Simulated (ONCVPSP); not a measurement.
**Np (Z = 93), ONCV: configuration errors across variants**

```json
{"Element": "Np (Z = 93)", "Generator": "ONCVPSP 4.0.1", "Type": "optimised norm-conserving Vanderbilt (ONCV)", "Functional": "PBE", "Relativity": "scalar-relativistic", "Frozen core": "[Xe] 4f14", "Valence charge": "25", "Reference configuration": "5d10 5f4 6s2 6p6 6d1 7s1.5 (charge +0.5)", "Partial waves": "6s+7s: rc 2.40 bohr, ncon 4, nbas 7, qcut 6.4 1/bohr, 2 projectors; 6p: rc 2.85 bohr, ncon 4, nbas 7, qcut 4.2 1/bohr, 2 projectors, debl 1.4 Ha; 5d+6d: rc 1.55 bohr, ncon 5, nbas 10, qcut 9.8 1/bohr, 2 projectors; 5f: rc 1.55 bohr, ncon 3, nbas 8, qcut 13.3 1/bohr, 2 projectors, debl 3.8 Ha", "Local potential": "polynomial inside 1.10 bohr (lpopt 5, dvloc0 2 Ha)", "Core correction": "Teter function fitted to the true core (icmod 2), fcfact 0.6"}
```

All-electron excitation energies from the reference (eV): (1) 5d10 5f4 6s2 6p6 6d1 7s2 -2.765; (2) 5d10 5f4 6s2 6p6 6d1 7s1 4.052; (3) 5d10 5f4 6s2 6p6 6d1 7s0 16.306; (4) 5d10 5f4 6s1 6p6 6d1 7s2 52.235.

2 further variants failed, have other tests or another functional or relativity, and are left out.

A true bound ghost makes a file unfit for plane-wave use even where its test errors are small: the radial tests pick states by their node count and pass the ghost by.

Errors AE − PS in meV (a dash: test not solved or not reliable):

```csv
change,(1),(2),(3),(4),bound ghosts,GHOST(+) flags above zero
base,+1.7,-2.3,-7.8,-73,"s, p",none
"local potential polynomial inside 1.30 bohr (lpopt 5, dvloc0 0 Ha)",+1.7,-2.3,-7.8,-72,s,p
p: nproj 1,+1.7,-2.3,-7.8,-66,"s, p",none
"core correction Teter function fitted to the true core (icmod 2), fcfact 0.55",+1.7,-2.3,-7.8,-73,"s, p",none
s: qcut 4.8; p: qcut 3.1; d: qcut 7.3; f: qcut 10,+1.6,-2.4,–,-142,"s, p, d",none
f: rc 1.32,+1.7,-2.3,-8.1,-73,"s, p",none
```

Question: Give the same row for: s: rc 2.38.

Answer: +1.7, -2.3, -7.8, -71; bound ghosts: s, p; GHOST(+) flags above zero: none.

Time and hardware: 7 timed runs behind this took 13 to 20 s of wall time each (median 15 s), on one thread (processor not recorded).
